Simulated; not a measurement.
The numbers below are computed, except where a source is named.
Ionisation ladder of titanium, from Ti to Ti21+. Each ion is in the ground configuration listed by NIST, and IE = E(next ion) - E(this ion), with E = 0 for the bare nucleus. Level of theory: scalar-relativistic Kohn-Sham, LDA (Slater exchange, VWN5 correlation), spin-polarised, spherical densities, finite nucleus; open shells are filled with parallel spins first; Fermi nuclear charge, rms radius 3.5921 fm (a radial shooting solver on a logarithmic mesh with Libxc functionals).

species,configuration,E (hartree),"IE, Delta-SCF (eV)",-e(HOMO) (eV),HOMO,"IE, NIST (eV)",kind,error (eV)
Ti,[Ar] 3d2 4s2,-851.75676,6.929,4.298,4s down,6.828,exp.,+0.101
Ti+,[Ar] 3d2 4s1,-851.50211,14.263,11.127,4s up,13.576,exp.,+0.687
Ti2+,[Ar] 3d2,-850.97796,27.786,20.608,3d up,27.492,exp.,+0.294
Ti3+,[Ar] 3d1,-849.95686,43.798,35.402,3d up,43.267,exp.,+0.531
Ti4+,[Ar],-848.34730,99.389,89.428,3p,99.30,exp.,+0.090
Ti5+,[Ne] 3s2 3p5,-844.69481,119.83,109.51,3p down,119.53,semi-emp.,+0.3
Ti6+,[Ne] 3s2 3p4,-840.29131,140.78,130.26,3p down,140.7,semi-emp.,+0.1
Ti7+,[Ne] 3s2 3p3,-835.11756,169.02,157.47,3p up,170.5,semi-emp.,-1.5
Ti8+,[Ne] 3s2 3p2,-828.90613,192.53,180.71,3p up,192.1,semi-emp.,+0.4
Ti9+,[Ne] 3s2 3p1,-821.83068,216.39,204.46,3p up,215.9,exp.,+0.5
Ti10+,[Ne] 3s2,-813.87855,265.22,253.92,3s,265.1,semi-emp.,+0.2
Ti11+,[Ne] 3s1,-804.13183,292.54,281.23,3s up,291.50,semi-emp.,+1.0
Ti12+,[Ne],-793.38135,789.13,751.89,2p,787.67,exp.,+1.5
Ti13+,[He] 2s2 2p5,-764.38119,864.74,826.84,2p down,864,semi-emp.,+0.7
Ti14+,[He] 2s2 2p4,-732.60275,940.77,902.93,2p down,945,semi-emp.,-3.7
Ti15+,[He] 2s2 2p3,-698.03008,1047.0,1005.2,2p up,1043,semi-emp.,+4.5
Ti16+,[He] 2s2 2p2,-659.55506,1131.4,1089.1,2p up,1130.2,semi-emp.,+1.2
Ti17+,[He] 2s2 2p1,-617.97763,1215.9,1173.9,2p up,1220.3,semi-emp.,-4.4
Ti18+,[He] 2s2,-573.29419,1340.6,1308.4,2s,1346.3,semi-emp.,-5.7
Ti19+,[He] 2s1,-524.02703,1423.7,1391.6,2s up,1425.3,theory,-1.5
Ti20+,[He],-471.70638,6232.8,6100.6,1s,6249.0,theory,-16.3
Ti21+,1s1,-242.65625,6603.0,6468.6,1s up,6625.8,theory,-22.8

Reference values: NIST Atomic Spectra Database (exp. = measured, semi-emp. = semi-empirical, theory = theoretical value adopted there). Errors are taken from the NIST values before rounding. The ionisation energy per charge of the ion left behind rises most, in proportion, at Ti20+ ([He]), from 71.186 to 296.80 eV. Against the entries that are not theoretical the mean signed error is +0.5 % and the largest +5.1 %. Open shells are spherical and high-spin; term and fine-structure splittings are not resolved.

Cost: 22 timed runs behind this took 0.03 to 0.19 s of wall time each (median 0.11 s), on one thread (processor not recorded).
